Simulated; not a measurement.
Reactions of C2H7GaO2, SMILES `C[CH2][Ga]([OH])[OH]`.

Calculated with an electronic-structure code (gas phase, PBE0-D4/def2-TZVP geometries, no zero-point term in ΔE). CBS: MP2 limit from def2 TZ/QZ plus the TZ coupled-cluster correction, frozen cores. This one scheme is used for every species, atoms too. Functionals use def2-TZVPP. No spin–orbit coupling; open shells (•) take unrestricted orbitals. Spin–orbit coupling would lower the free atoms: a little for C, O; clearly for Ga. For Br, Ga, Se outer-core shells are correlated without core-valence functions, so the limit isn't a true one: a few kJ/mol of doubt a bond, and 10 to 20 or more in all where bonds break to atoms. Scalar relativity is left out up to krypton. One conformer a species, not always the lowest.

```
                                                             reaction  r2SCAN-D4 (kJ/mol)  MP2/CBS(def2) (kJ/mol)
         `C[CH2][Ga]([OH])[OH]` + CH₃OH → `C[O][Ga]([OH])[OH]` + `CC`                 -65                     -58
`C[CH2][Ga]([OH])[OH]` + `O[SiH3]` → `[OH][Ga]([OH])[O][SiH3]` + `CC`                 -83                     -77
         `C[CH2][Ga]([OH])[OH]` + H₂Se → `[OH][Ga]([OH])[SeH]` + `CC`                -118                    -113
            `C[CH2][Ga]([OH])[OH]` + H₂ → `[CH3][Ga]([OH])[OH]` + CH₄                 -85                     -79
           `C[CH2][Ga]([OH])[OH]` + HBr → `[OH][Ga]([OH])[Br]` + `CC`                -142                    -134
          `C[CH2][Ga]([OH])[OH]` + H–F → `[OH][Ga]([OH])[CH2]F` + CH₄                  44                      74
           `C[CH2][Ga]([OH])[OH]` + H–F → `C[CH2][Ga]([OH])[F]` + H₂O                 -34                     -24
                    `C[CH2][Ga]([OH])[OH]` → 2 C• + Ga• + 7 H• + 2 O•                4448                    4552
  `C[CH2][Ga]([OH])[OH]` + `CCSCC` → `CCCSCC` + `[CH3][Ga]([OH])[OH]`                 -15                     -16
            `C[CH2][Ga]([OH])[OH]` + H–F → `[OH][Ga]([OH])[F]` + `CC`                 -98                     -79
```

Task: Give the CCSD(T)/CBS values in the same order. (Estimate.)

Result: Computed: -58, -78, -110, -81, -132, 63, -26, 4464, -15, -81 kJ/mol.

Largest T1 diagnostic: 0.014, for `[OH][Ga]([OH])[F]`.

Wall times of runs on species here (2 to 18 atoms): PBE0-D4/def2-TZVPP single point (20 runs), 0.05 to 7.5 s each on 2 to 4 threads, plus one NVIDIA H100 GPU for one of the runs; r2SCAN-D4/def2-TZVPP single point (20 runs), 0.2 to 9 s each on 2 to 4 threads, plus one NVIDIA H100 GPU for one of the runs; PBE0-D4/def2-TZVP relaxation (20 runs), 0.15 s to 3 min each on 2 to 4 threads, plus one NVIDIA H100 GPU for 4 of the runs; PBE0-D4/def2-TZVP vibrational analysis (16 runs), 0.15 s to 3.5 min each on 2 to 4 threads, plus one NVIDIA H100 GPU for one of the runs. They ran on various AMD EPYC, Arm Neoverse and Intel Xeon processors (where recorded). Some hosts and some GPUs were shared, and the program was a development build.
